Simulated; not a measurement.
Gas-phase electronic energies from the program, PBE0-D4/def2-TZVP geometries. CBS: MP2 limit from def2 TZ/QZ plus the TZ coupled-cluster correction, frozen cores. This one scheme is used for every species. Functionals use def2-TZVPP. B3LYP here is the variant with VWN-RPA as its local correlation; programs differ in this. HSE06 is defined as in plane-wave codes. One conformer a species, not always the lowest.

Consider the formal hydrolysis of a B–F bond: `OB(F)CF` + H₂O → `OB(O)CF` + H–F.

`OB(F)CF`:

Cartesian coordinates in Å:
```
O 0.733 -0.163 -1.539
B 0.483 0.507 -0.403
F 1.030 1.705 -0.240
C -0.435 -0.078 0.740
F -0.908 -1.339 0.372
H 0.287 -1.017 -1.549
H 0.110 -0.181 1.684
H -1.299 0.567 0.935
```

H₂O:

Cartesian coordinates in Å:
```
O -0.363 -0.140 -0.020
H 0.139 0.071 0.770
H 0.224 0.069 -0.750
```

`OB(O)CF`:

Cartesian coordinates in Å:
```
O -1.315 -0.044 -0.839
B -0.131 -0.257 -0.210
O 0.626 -1.390 -0.311
C 0.460 0.872 0.725
F -0.343 1.997 0.797
H -1.630 -0.761 -1.395
H 0.278 -2.082 -0.876
H 0.603 0.486 1.741
H 1.451 1.179 0.368
```

H–F:

Cartesian coordinates in Å:
```
F 0.057 -0.316 -0.329
H -0.057 0.316 0.329
```

```tsv
level	ΔE (kcal/mol)	difference from CCSD(T)/CBS
LDA (SPW92)	8.5	-0.2
PBE-D4	8.7	0.0
revPBE-D4	8.2	-0.5
BLYP-D4	9.1	0.4
r2SCAN-D4	9.6	0.9
B97M-V	10.1	1.4
PBE0-D4	8.6	-0.1
B3LYP-D4	9.1	0.4
r2SCANh-D4	9.5	0.8
r2SCAN0-D4	9.3	0.6
HSE06-D4	8.6	-0.1
BHLYP-D4	9.4	0.7
CAM-B3LYP-D4	9.5	0.8
ωB97X-V	9.3	0.6
ωB97M-V	9.3	0.6
B2PLYP	9.3	0.6
PBE-QIDH	8.6	-0.1
revPBE	9.1	0.4
BLYP	9.8	1.1
PBE0	8.9	0.2
B3LYP	9.6	0.9
r2SCANh	9.6	0.9
HSE06	8.8	0.1
BHLYP	9.7	1.0
CAM-B3LYP	9.7	1.0
LC-ωPBE	9.3	0.6
RPA@PBE/def2-TZVPP	8.8	0.1
HF/def2-SVP	9.7	1.0
CCSD/def2-SVP	8.9	0.2
CCSD(T)/def2-SVP	8.8	0.1
HF/def2-TZVPP	10.2	1.5
MP2/def2-TZVPP	8.2	-0.5
SCS-MP2/def2-TZVPP	8.7	0.0
CCSD/def2-TZVPP	8.9	0.2
CCSD(T)/def2-TZVPP	8.7	0.0
HF/def2-QZVPP	10.3	1.6
MP2/def2-QZVPP	8.2	-0.5
SCS-MP2/def2-QZVPP	8.7	0.0
HF/CBS(def2)	10.3	1.6
MP2/CBS(def2)	8.2	-0.5
CCSD(T)/CBS	8.7	0
```

Largest T1 diagnostic among the species: 0.012.

In def2-TZVPP, CCSD(T) changes the Hartree–Fock value by −1.5 kcal/mol (the triples alone add −0.2 kcal/mol) and MP2 changes it by −2.0 kcal/mol. Leaving LDA and LC-ωPBE aside and taking each functional with its dispersion term where it has one, the values spread over 1.9 kcal/mol, from revPBE-D4 to B97M-V.

CCSD(T)/CBS has its own doubt, a few kJ/mol and more with outer-core shells, so smaller differences from it don't rank the levels.

Wall-clock times of runs on species here (2 to 9 atoms): BLYP-D4/def2-TZVPP single point (4 runs), 0.15 to 2.4 s each; CAM-B3LYP-D4/def2-TZVPP single point (4 runs), 0.2 to 3.7 s each; CCSD(T)/def2-QZVPP single point (2 runs), 0.75 to 1.4 s each; r2SCAN-D4/def2-TZVPP single point (4 runs), 0.45 to 5.5 s each; wB97M-V/def2-TZVPP single point (4 runs), 0.55 to 12 s each; PBE0-D4/def2-TZVP vibrational analysis (4 runs), 0.8 s to 2.3 min each. They ran on 2 threads of AMD EPYC 9R45 or Arm Neoverse V1 (where recorded). Some hosts were shared, so the times are rough. The program was a development build.
